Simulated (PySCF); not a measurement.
Magnetisability: `C#CC#C[C@H](C)C(F)(F)F`, C$_{7}$H$_{5}$F$_{3}$

Geometry:
| atom | x (Å) | y (Å) | z (Å) |
| --- | --- | --- | --- |
| C1 | 4.168 | 0.875 | -0.727 |
| C2 | 3.011 | 0.651 | -0.478 |
| C3 | 1.705 | 0.401 | -0.203 |
| C4 | 0.552 | 0.177 | 0.073 |
| C5 | -0.845 | -0.100 | 0.339 |
| C6 | -1.188 | -1.569 | 0.071 |
| C7 | -1.704 | 0.804 | -0.548 |
| F8 | -3.016 | 0.619 | -0.322 |
| F9 | -1.465 | 2.106 | -0.333 |
| F10 | -1.509 | 0.584 | -1.855 |
| H11 | 5.175 | 1.074 | -0.941 |
| H12 | -1.084 | 0.165 | 1.377 |
| H13 | -2.241 | -1.751 | 0.270 |
| H14 | -0.975 | -1.820 | -0.966 |
| H15 | -0.589 | -2.207 | 0.715 |

Computed with GIAO KT3/pcSseg-1 magnetisability, rotational g tensor and spin-rotation constants, non-relativistic, gas phase (PySCF 2.14.0). Geometry: GFN2-xTB.

How diamagnetic is it, and how anisotropic?

Isotropic -1371 × 10⁻³⁰ J/T², or -82.6 × 10⁻⁶ cm³/mol; principal values -1486, -1331, -1298 × 10⁻³⁰ J/T², anisotropy 174 × 10⁻³⁰ J/T² (root of half the summed squared differences of the principal values). The susceptibility is in cgs units.

Split it along the inertial axes a, b, c into diamagnetic and paramagnetic parts about the centre of mass, with the quadrupole moment.


| axis | χ (10⁻⁶ cm³/mol) | diamagnetic (10⁻⁶ cm³/mol) | paramagnetic (10⁻⁶ cm³/mol) | summed x² of all electrons (Å²) | quadrupole Θ (D Å) |
| --- | --- | --- | --- | --- | --- |
| a | -88.4 | -534.8 | 446.4 | 369.4 | +6.49 |
| b | -80.4 | -1729.3 | 1648.9 | 87.8 | -2.22 |
| c | -79.0 | -1939.6 | 1860.6 | 38.2 | -4.27 |

Anisotropies 2χaa − χbb − χcc = -17.4 and 2χbb − χaa − χcc = +6.5 × 10⁻⁶ cm³/mol. Θ is traceless in Buckingham's convention.

And the rotational g tensor?


| axis | rotational constant (GHz) | g | nuclear part | electronic part |
| --- | --- | --- | --- | --- |
| a | 2.6973 | -0.0113 | 0.5544 | -0.5657 |
| b | 0.6786 | -0.0037 | 0.5219 | -0.5256 |
| c | 0.6089 | -0.0034 | 0.5288 | -0.5323 |

Asymmetric top; isotopes 12C, 19F, 1H; no vibrational averaging.

Time and hardware: the PySCF run behind this (15 atoms in its input) needed 49 s of wall time on one thread of Arm Neoverse V1, with a peak memory of 0.71 GiB. The host was shared with other jobs.
